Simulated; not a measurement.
Consider the redistribution: `C[Si](N)(S)Cl` + `ClC[SiH2][SbH2]` → `C[Si](N)(Cl)Cl` + `SC[SiH2][SbH2]`.

Gas-phase electronic energies from the program, PBE0-D4/def2-TZVP geometries. CCSD(T)/CBS adds triple-zeta CCSD(T) − MP2 to the extrapolated MP2 energy (def2 sets, frozen cores). DFT in def2-TZVPP. def2 core potentials past Kr. For Sb outer-core shells are correlated without core-valence functions, which leaves a few kJ/mol of doubt a bond. One conformer a species, not always the lowest.

| level | ΔE (kJ/mol) |
| --- | --- |
| PBE0-D4 | -56.4 |
| ωB97X-V | -57.2 |

What does CCSD(T)/CBS give? (Best estimate.)

The calculation gave: -57.8 kJ/mol. The listed levels differ from it by 1.4, 0.6 kJ/mol.

Largest T1 diagnostic among the species: 0.013.

CCSD(T)/CBS has its own doubt, a few kJ/mol and more with outer-core shells, so smaller differences from it don't rank the levels.

Wall times of runs on species here: CCSD(T)/def2-TZVPP single point (4 runs), 3.1 to 4.2 min each. They ran on 4 threads of Arm Neoverse V1. Shared hosts; development build.
